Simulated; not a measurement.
The numbers below are computed, except where a source is named.
Trend from K4+ to Fr4+: ionisation energy by Delta-SCF between NIST ground configurations, and size. Level of theory: scalar-relativistic Kohn-Sham, PBE, spin-polarised, spherical densities, finite nucleus; open shells are filled with parallel spins first (spin-orbit coupling, left out, can overturn this in heavy ions); Fermi nuclear charge, rms radius of each element as measured or else 0.836 A^(1/3) + 0.57 fm (a radial shooting solver on a logarithmic mesh with Libxc functionals).

K4+: configuration [Ne] 3s2 3p3; IE (eV) 81.980; NIST (eV) 82.7; kind semi-emp.; outermost 3p; <r> outermost (bohr) 1.23; r at 0.001 e/bohr^3 (bohr) 2.71
Rb4+: configuration [Ar] 3d10 4s2 4p3; IE (eV) 69.146; NIST (eV) 68.4; kind theory; outermost 4p; <r> outermost (bohr) 1.51; r at 0.001 e/bohr^3 (bohr) 3.02
Cs4+: configuration [Kr] 4d10 5s2 5p3; IE (eV) 57.925; NIST (eV) 56; kind theory; outermost 5p; <r> outermost (bohr) 1.85; r at 0.001 e/bohr^3 (bohr) 3.41
Fr4+: configuration [Hg] 6p3; IE (eV) 53.814; NIST (eV) 50; kind theory; outermost 6p; <r> outermost (bohr) 2.00; r at 0.001 e/bohr^3 (bohr) 3.56

Reference values: NIST Atomic Spectra Database (exp. = measured, semi-emp. = semi-empirical, theory = theoretical value adopted there). Open shells are spherical and high-spin; term and fine-structure splittings are not resolved. Spin-orbit splitting is averaged out at the scalar-relativistic level.

Time and hardware: 8 timed runs behind this took 0.1 to 0.27 s of wall time each (median 0.17 s), on one thread (processor not recorded).
